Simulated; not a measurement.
Starting geometry of a relaxation: Diphosphane (intended: SMILES PP), torsions set: H3-P1-P2-H5 = 180 deg.

```xyz
6

P     -1.0754    -0.2373     0.4132
P      1.0201     0.3085     0.5009
H     -1.5040     1.0822     0.2832
H     -1.1714    -0.4572    -0.9600
H      1.4481    -1.0110     0.6309
H      1.2824     0.3148    -0.8683
```
Charge 0, spin multiplicity 1.

Problem. Where does a relaxation with PBE-D3(BJ)/def2-TZVP, restricted take it?

Solution. After 6 energy evaluations the energy has fallen by 9.00 kJ/mol and the intended bonds are there. The end point (C2): minimum. The set torsions now read -173°.

Final geometry:
Distances (Å): P1–P2 2.234, P1–H3 1.430, P1–H4 1.431, P2–H5 1.430, P2–H6 1.431; angles (°): P2–P1–H3 94.0, P2–P1–H4 99.4, H3–P1–H4 93.0, P1–P2–H5 94.0, P1–P2–H6 99.4, H5–P2–H6 93.0.

Bonds are judged by distance (1.2 times the sum of covalent radii, 1.32 for bridging hydrogen, 1.5 where pieces are held stiffly; atoms across a flat four-ring of two O, N, S or halogen bridges, and doubly bridged s-block atoms, are not joined).
